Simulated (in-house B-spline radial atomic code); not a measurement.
A calculation on the polonium ion Po⁶⁶⁺: its settings, and results tabulated from the run. Method: Dirac-Kohn-Sham AM05, spherical fractional occupations, Fermi nucleus of rms radius 5.5628 fm. Calculated with a B-spline radial code for spherical atoms.

Command:
```bash
python run_scf.py task.json out
```
Settings (nuclear radius in fm, mass in u):
```
Z                84
configuration    [Ne] 3s2 3p6
hamiltonian      dirac
method           am05
spin_polarised   False
nucleus          fermi
rms_radius       5.5628
atomic_mass      208.98243
speed_of_light   137.035999084
```

Output (hartree, bohr):
```
 radial grid: 53 intervals, B-splines of order 8, outer radius 1.0345 bohr

 iter        energy (Eh)    residual
    1      -17224.785793    1.45e+01
    2      -17280.963354    7.16e-01
    3      -17281.192351    3.33e-01
    4      -17281.241686    1.55e-01
    5      -17281.255133    1.07e-02
    6      -17281.255206    1.40e-05
    7      -17281.255206    1.74e-07

 total energy                    -17281.25521
 kinetic                           20994.3457
 electron-nucleus                 -39835.2230
 Hartree                            1760.9968
 exchange-correlation               -201.3747

 first-order corrections (not in the total)
   Gaunt                            25.6535
   retardation                      -2.4564
   frequency dependence             -0.6096
   self-energy                      22.9749
   Uehling                          -5.0488
   Wichmann-Kroll                    0.2400
   recoil                            0.0315

 orbital      occ     eigenvalue          <r>       <r^2>       <1/r>       <r^4>     <1/r^3>       r_max    small
 1s1/2      2.000     -3613.6668    0.0155486 0.000335992     105.074 3.14218e-07           -    0.009486  1.03e-01
 2s1/2      2.000      -807.9960     0.064183  0.00493589     26.3258 4.26952e-05           -     0.05531  2.43e-02
 2p1/2      2.000      -786.4010    0.0524922  0.00345335     26.2356 2.48874e-05           -     0.04027  2.43e-02
 2p3/2      4.000      -694.8246    0.0614086  0.00458012     20.6921 4.06909e-05     26025.9     0.04811  2.13e-02
 3s1/2      2.000      -316.8983     0.158004   0.0286323     10.3484  0.00121344           -      0.1503  9.33e-03
 3p1/2      2.000      -308.6616     0.147867   0.0255019     10.2643  0.00100638           -       0.139  9.26e-03
 3p3/2      4.000      -284.6343     0.161508    0.030219     8.75892  0.00138844     7312.99       0.153  8.46e-03
```

Run time, properties included: 0.57 s on 1 thread of x86-64 server CPU, on a shared host.

For the Dirac Hamiltonian the kinetic term is c α·p + (β - 1)c².
